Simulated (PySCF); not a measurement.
CHOS (SMILES O=C=[SH+]), charge +1, singlet, at a GFN2-xTB geometry.

Input for PySCF:
```python
from pyscf import gto, scf, dft

mol = gto.M(
    atom='''
O     1.65943916   -0.41995957    0.20770173
C     0.57320951   -0.15369142    0.08329200
S    -0.95546310    0.29395335   -0.18938823
H    -1.42736083   -0.42142851    0.86884578
''',
    basis='6-311g**',
    charge=1,
    verbose=4,
)

mf = dft.RKS(mol)
mf.xc = 'camb3lyp'
mf.kernel()
```

Task: What does this run give for the number of basis functions, Mulliken (on the basis functions themselves) charges in atom order, nuclear repulsion energy?

Result: 
```
Quantity                                                                                         Value
------------------------------------------------------------------  ----------------------------------
number of basis functions                                                                           68
Mulliken (on the basis functions themselves) charges in atom order  O1 0.04, C2 0.27, S3 0.49, H4 0.20
nuclear repulsion energy                                                                    87.7575 Eh
```
